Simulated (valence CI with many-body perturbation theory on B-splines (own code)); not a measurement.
The numbers below are computed, except where a source is named.
**Au46+: what the settings do**

Method: configuration interaction combined with many-body perturbation theory (CI+MBPT): five valence electrons over a frozen Dirac-Fock core [Ar] 3d10, a basis of 6 s, 6 p, 5 d, 3 f, 1 g functions for each j, with the one-electron correlation potential Σ1 (screened to all orders), the two-electron term Σ2, the three-electron term Σ3, Breit, model QED; selected single and double excitations, second order for the rest, scaled by the run's own slope (own B-spline code, finite nucleus).

The last digits are not significant, and no measured levels were compared; by estimate large intervals hold to a few tenths of a per cent, small ones and those within an open d or f shell to about a per cent. Among the levels kept, up to 370 cm⁻¹ of a level comes from second order outside the variational space, and about a tenth of that is noise between levels of different J, which matters for small intervals.

The reference run has the lowest level (4s^2 4p1/2^2 4p3/2) J=3/2 and an ionisation energy of 2445.17 eV. Its largest variational space holds 9999 state functions.

Levels are named by their leading jj configuration (3d3/2^4 stands for four electrons in 3d with j = 3/2), which in mixed levels can hold well under half, so a name can repeat and another be missing. Letters in brackets count levels of one name in rising energy.

Changed runs:
A. hole-hole ladder in Σ2 on → off
B. screening of Σ1 on → off; highest l in the core sums 6 → 4
C. correlating orbitals by l 3 3 3 2 1 → 4 4 3 0 0
D. closed core [Ar] 3d10 → [Ar] 3d10 4s1 (bad on purpose)

Excitation energies of the reference run in cm⁻¹, and shifts in cm⁻¹:

```
                             Level  Reference       A      B      C
        (4s^2 4p1/2 4p3/2^2) J=3/2    1037580     -89   +230   -330
        (4s^2 4p1/2 4p3/2^2) J=5/2    1085990     -45   +224   +222
        (4s^2 4p1/2 4p3/2^2) J=1/2    1147110     +22   +220   +464
        (4s^2 4p1/2^2 4d3/2) J=3/2    1387060     -25   -194   +816
        (4s^2 4p1/2^2 4d5/2) J=5/2    1670020     -39   -133   +838
        (4s 4p1/2^2 4p3/2^2) J=5/2    1943820     -67    +38   -108
        (4s 4p1/2^2 4p3/2^2) J=1/2    2069560     +30    +39   +251
        (4s 4p1/2^2 4p3/2^2) J=3/2    2085700    -2.7    +44   +288
              (4s^2 4p3/2^3) J=3/2    2193530     -53   +449   +221
(4s^2 4p1/2 4p3/2 4d3/2) J=5/2 [a]    2417970    -112    +33   +417
(4s^2 4p1/2 4p3/2 4d3/2) J=3/2 [a]    2422530    -116    +15   +212
(4s^2 4p1/2 4p3/2 4d3/2) J=1/2 [a]    2424170    -114   -6.4   +113
            Ionisation energy (eV)    2445.17  -0.035  +0.14  -0.17
```

Run D: It gave no result: the perturbation theory needs a core of closed shells. The program said: "the core must hold closed shells only".

Timing: 4 of the runs behind this took 29 to 38 s of wall time each, on one thread of Arm Neoverse V1. The hosts were shared, so the times are rough.
